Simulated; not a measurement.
Consider the hydrogenolysis of the Al–Ge bond: `[CH3][AlH][GeH2][CH3]` + H₂ → `[CH3][AlH2]` + `[CH3][GeH3]`.

Gas-phase electronic energies from the program, PBE0-D4/def2-TZVP geometries. CCSD(T)/CBS is the MP2 limit (def2-TZVPP, def2-QZVPP) plus CCSD(T) − MP2 in def2-TZVPP, frozen cores. This one scheme is used for every species. Functionals use def2-TZVPP. B3LYP here is the variant with VWN-RPA as its local correlation; programs differ in this. For Ge outer-core shells are correlated without core-valence functions, which leaves a few kJ/mol of doubt a bond. Scalar relativity is left out up to krypton. Each species was taken in one conformer, which may not be the lowest.

(1) Is it downhill or uphill in electronic energy at CCSD(T)/CBS, and by how much? (Estimate.)

(2) What do these levels give: r2SCAN-D4, B3LYP-D4, ωB97X-V, ωB97M-V, B2PLYP, r2SCAN, PBE0, CCSD/def2-TZVPP, CCSD(T)/def2-TZVPP, HF/def2-QZVPP, MP2/def2-QZVPP, SCS-MP2/def2-QZVPP? (Best estimate.)

Largest T1 diagnostic among the species: 0.011.

Answers

(1) The program gave: Uphill: ΔE = +7.1 kJ/mol.

(2) The program gave: r2SCAN-D4 9.5, B3LYP-D4 4.5, ωB97X-V -0.9, ωB97M-V 0.5, B2PLYP -1.2, r2SCAN 7.7, PBE0 5.0, CCSD/def2-TZVPP -1.0, CCSD(T)/def2-TZVPP 4.1, HF/def2-QZVPP -27.1, MP2/def2-QZVPP 7.5, SCS-MP2/def2-QZVPP -0.1 kJ/mol.

In def2-TZVPP, CCSD(T) changes the Hartree–Fock value by +29.9 kJ/mol (the triples alone add +5.1 kJ/mol) and MP2 changes it by +32.1 kJ/mol. From PBE to PBE0 (25 % exact exchange), in def2-TZVPP and without D4, ΔE moves by −5.6 kJ/mol.

Wall-clock times of runs on species here (2 to 13 atoms): PBE0-D4/def2-TZVPP single point (4 runs), 0.05 to 3.9 s each on 2 to 4 threads; B97M-V/def2-TZVPP single point (3 runs), 0.15 to 8 s each on 2 threads; CCSD(T)/def2-TZVPP single point (4 runs), 0.1 s to 4.2 min each on 2 to 4 threads; CCSD(T)/def2-QZVPP single point (2 runs), 0.15 s to 6.2 min each on 2 threads. The processor was Arm Neoverse V1 (where recorded). Some hosts were shared, so the times are rough. The program was a development build.
